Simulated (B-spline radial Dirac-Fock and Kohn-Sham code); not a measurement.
Binding energies of Ac³⁹⁺

System: Ac³⁹⁺ in the configuration 1s2 2s2 2p6 3s2 3p6 3d10 4s2 4p6 4d10 4f4; nuclear rms radius 5.6697 fm (A = 227).

Input file task.json (cfg lists n, l and occupation; rrms is the nuclear radius in fm):

```json
{"items": [{
  "Z": 89,
  "q": 39,
  "cfg": [[1, 0, 2], [2, 0, 2], [2, 1, 6], [3, 0, 2], [3, 1, 6], [3, 2, 10], [4, 0, 2], [4, 1, 6], [4, 2, 10], [4, 3, 4]],
  "A": 227,
  "rrms": 5.6697,
  "do": ["binding"]
}]}
```

Launch: `python xray_run.py task.json out`

The computed values come from a B-spline atomic structure program: multi-electron Dirac-Fock with separately optimised hole states, Breit and Lamb-shift corrections added in first order. Electron correlation is not included. Energies are counted from the vacuum level.

All terms are in eV, carry their sign (relaxation lowers the binding energy) and add up to the binding energy; ⟨r⟩ is the mean radius of the orbital in the initial state.

| subshell | −ε (Koopmans) | relaxation | Gaunt | retardation | QED | binding energy | ⟨r⟩ (bohr) |
| --- | --- | --- | --- | --- | --- | --- | --- |
| K (1s) | 109079.4 | -76.43 | -473.61 | 45.48 | -227.64 | 108347.2 | 0.014 |
| L1 (2s) | 21569.3 | -36.33 | -57.49 | 4.48 | -36.87 | 21443.1 | 0.059 |
| L2 (2p1/2) | 20804.7 | -41.78 | -96.80 | 9.62 | -2.34 | 20673.4 | 0.048 |
| L3 (2p3/2) | 17550.7 | -36.46 | -62.85 | 14.61 | -4.65 | 17461.4 | 0.058 |
| M1 (3s) | 6607.2 | -12.98 | -11.88 | 0.93 | -8.78 | 6574.5 | 0.154 |
| M2 (3p1/2) | 6263.6 | -14.21 | -19.70 | 1.65 | -0.83 | 6230.5 | 0.145 |
| M3 (3p3/2) | 5504.3 | -12.06 | -12.58 | 3.02 | -1.27 | 5481.4 | 0.162 |
| M4 (3d3/2) | 4961.5 | -14.81 | -9.00 | 0.85 | 0.60 | 4939.1 | 0.140 |
| M5 (3d5/2) | 4806.1 | -14.03 | -6.46 | 0.93 | 0.20 | 4786.8 | 0.145 |
| N1 (4s) | 2705.5 | -2.47 | -3.46 | 0.32 | -2.58 | 2697.3 | 0.323 |
| N2 (4p1/2) | 2549.8 | -2.61 | -5.56 | 0.51 | -0.23 | 2541.9 | 0.320 |
| N3 (4p3/2) | 2327.6 | -2.09 | -3.48 | 0.91 | -0.37 | 2322.5 | 0.348 |
| N4 (4d3/2) | 2077.5 | -2.34 | -2.30 | 0.26 | 0.16 | 2073.3 | 0.339 |
| N5 (4d5/2) | 2033.6 | -2.14 | -1.60 | 0.29 | 0.05 | 2030.2 | 0.348 |
| N6,7 (4f) | 1735.3 | -2.61 | -0.34 | 0.07 | 0.12 | 1732.6 | 0.325 |

For the deepest level, K (1s), the Breit terms make up -0.395 % of the binding energy, QED -0.210 % and orbital relaxation -0.071 %.

Spin-orbit splittings: 2p 3212.0 eV, 3p 749.1 eV, 3d 152.3 eV, 4p 219.4 eV, 4d 43.06 eV.

Going to the tabulated ground configuration of the next ion removes an electron from N6,7 (4f), computed at 1732.6 eV. NIST lists 1750 ± 90 eV as the ionisation energy of this species (theoretical), +17.44 eV from the computed value, within the stated uncertainty.
